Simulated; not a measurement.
Isolated molecules relaxed with PBE0-D4/def2-TZVP; ΔE leaves out vibrations. CBS: MP2 limit from def2 TZ/QZ plus the TZ coupled-cluster correction, frozen cores. Functionals use def2-TZVPP. B3LYP here is the variant with VWN-RPA as its local correlation; programs differ in this. Each species was taken in one conformer, which may not be the lowest. Close contacts that the SMILES don't draw, and that count in the energies: Al···F 2.01 Å in `CB(F)[NH][AlH2]`; S···Al 2.50 Å in `[CH3][AlH][CH2]S`.

Reaction (redistribution): `[CH3][AlH][B](C)F` + `[AlH2][NH]CS` → `CB(F)[NH][AlH2]` + `[CH3][AlH][CH2]S`

(1) Is it downhill or uphill in electronic energy at CCSD(T)/CBS, and by how much? (Best estimate.)

(2) What do these levels give: PBE-D4, ωB97M-V, B3LYP, HF/def2-TZVPP, CCSD(T)/def2-TZVPP, MP2/def2-QZVPP? (Best estimate.)

Largest T1 diagnostic among the species: 0.012.

## Answers

(1) The program gave: Downhill: ΔE = -258.7 kJ/mol.

(2) The program gave: PBE-D4 -241.6, ωB97M-V -262.7, B3LYP -238.5, HF/def2-TZVPP -236.8, CCSD(T)/def2-TZVPP -256.0, MP2/def2-QZVPP -269.9 kJ/mol.

In def2-TZVPP, CCSD(T) changes the Hartree–Fock value by −19.2 kJ/mol (the triples alone add −3.2 kJ/mol) and MP2 changes it by −31.3 kJ/mol. From PBE to PBE0 (25 % exact exchange), in def2-TZVPP and without D4, ΔE moves by −9.6 kJ/mol.

Wall times of runs on species here (10 to 12 atoms): PBE-D4/def2-TZVPP single point (4 runs), 1.9 to 4.3 s each; PBE0-D4/def2-TZVP vibrational analysis (3 runs), 1.7 to 3.6 min each. They ran on 2 to 4 threads of various AMD EPYC and Arm Neoverse processors. The hosts were shared with other jobs. The program was a development build.
